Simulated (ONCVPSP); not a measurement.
**Ra: one change to an ONCV potential, before and after**

Ra, optimised norm-conserving Vanderbilt (ONCV), made with ONCVPSP 4.0.1 (LDA (Perdew-Wang 92), scalar-relativistic). Core [Xe] 4f14 5d10, reference 6s2 6p6 6d0.5 7s1.5. Waves: 6s+7s: rc 2.75 bohr, ncon 4, nbas 8, qcut 5.4 1/bohr, 2 projectors; 6p: rc 3.30 bohr, ncon 4, nbas 8, qcut 4.9 1/bohr, 2 projectors, debl 3.6 Ha; 6d: rc 3.25 bohr, ncon 3, nbas 6, qcut 3.1 1/bohr, 2 projectors, debl 3.3 Ha; f scattering state at 0.09 Ha: rc 3.20 bohr, ncon 3, nbas 7, qcut 3.9 1/bohr, 1 projector. Local part: polynomial inside 2.50 bohr (lpopt 5, dvloc0 1 Ha). Core correction: Teter function, fcfact 4.75, rcfact 1.45.

Change: d: rc 4.34.

Cutoffs: the cutoffs (Ha) at which the residual kinetic energy of the hardest occupied pseudo-wave falls to 1 and 0.1 mHa per electron; they do not see the model core or the augmentation charge, which bear on the density cutoff. Errors are all-electron minus pseudo energies relative to the spin-unpolarised reference configuration.

Q: How do hardness, ghosts and transferability respond?

A: The potential gets neither clearly harder nor softer (8.3 Ha and 10 Ha → 8.3 Ha and 10 Ha); of the 3 tests that both files solve, the error grows in 2 and shrinks in 0 by more than 15 % and 0.3 meV (median size 0.6 → 1.7 meV); neither file shows a bound ghost.

```tsv
quantity	base	changed
cutoff, loose	8.3 Ha	8.3 Ha
cutoff, tight	10 Ha	10 Ha
loose cutoff by channel	s 8.3 Ha, p 3.7 Ha, d 3.1 Ha	s 8.3 Ha, p 3.7 Ha, d 2.8 Ha
bound ghosts	none	none
GHOST(+) flags under 300 eV	none	d at 76.0 eV
tests with a reliable result	3 of 4	3 of 4
error for 6s2 6p6 6d0 7s2, meV [ΔE -1.00 eV]	+0.6	+0.9
error for 6s2 6p6 6d0 7s1, meV [ΔE 4.64 eV]	+0.3	+1.7
error for 6s2 6p6 6d1 7s1, meV [ΔE 1.01 eV]	-2.1	-2.0
s: phases at 2.80 bohr within 0.05 rad from the reference energy up to (Ha; the scan ends near 5)	3.7	3.7
p: phases at 3.35 bohr within 0.05 rad from the reference energy up to (Ha; the scan ends near 5)	0.1	0.1
f: phases at 3.25 bohr within 0.05 rad from the reference energy up to (Ha; the scan ends near 5)	0.3	0.3
rms error of d²Exc/dni dnj with the model core, mHa	0.42	0.43
```

Timing: of two timed runs behind this, the shorter needed 6.6 s of wall time and the longer 7 s, on one thread (processor not recorded).
